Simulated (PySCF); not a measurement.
A run for PySCF: R-HF/STO-3G on BH5O (SMILES B.O), a point of a bond scan (R = 3.838 Å).

```python
from pyscf import gto, scf, dft, mp
from pyscf.data.elements import chemcore

mol = gto.M(
    atom='''
    B     0.87513279    0.07069672    0.37828373
    H     2.09100530   -3.56913093    0.39115659
    H     1.39181257    0.79226646   -0.43629301
    H     0.66168382    0.56389214    1.45036929
    O    -0.73148871   -0.11392393   -0.23247977
    H    -0.68942515   -0.48883268   -1.12209752
    H    -1.14291849    0.75733131   -0.30586579
    ''',
    basis='sto-3g',
    charge=0, spin=0, verbose=3, max_memory=1800)
mf = scf.RHF(mol)
mf.conv_tol = 1e-8
mf.max_cycle = 100
mf.kernel()
if not mf.converged:
    mf = mf.newton().run(mf.mo_coeff, mf.mo_occ)
```

The log:

```
converged SCF energy = -100.660881835838
```

The calculation finished and met its thresholds.

Cost: around 0.12 core-seconds (rough).
